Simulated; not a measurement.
The numbers below are computed, except where a source is named.
All-electron atom: neutral holmium in [Xe] 4f11.5 6s1.5 (fractional occupations, a model configuration). Code: a radial shooting solver on a logarithmic mesh with Libxc functionals. Model: scalar-relativistic Kohn-Sham, PBEsol, spin-unpolarised, spherical densities, point nucleus.

Radial electron density D(r) = 4 pi r^2 rho(r):

r (bohr),D(r) (e/bohr)
0.001393,8.459
0.001903,13.60
0.0026,21.34
0.003552,32.33
0.004853,46.76
0.00663,63.49
0.009057,79.28
0.01237,88.97
0.0169,88.58
0.02328,81.39
0.0318,81.76
0.04345,99.83
0.05936,119.2
0.08109,110.7
0.1108,91.27
0.1513,101.5
0.2068,100.5
0.2825,59.55
0.3859,50.38
0.5272,56.12
0.7202,33.94
0.9839,17.01
1.344,10.65
1.836,4.974
2.509,1.578
3.427,0.6557
4.682,0.3682
6.397,0.1249
8.739,0.01962
11.94,0.001346

D(r) has 4 maxima, at r = 0.0143, 0.0638, 0.178, 0.487 bohr, and minima at 0.0273, 0.116, 0.345 bohr, inside which lie 1.93, 11.09, 29.50 electrons.

The run behind this took 0.64 s (wall time) on one thread (processor not recorded).
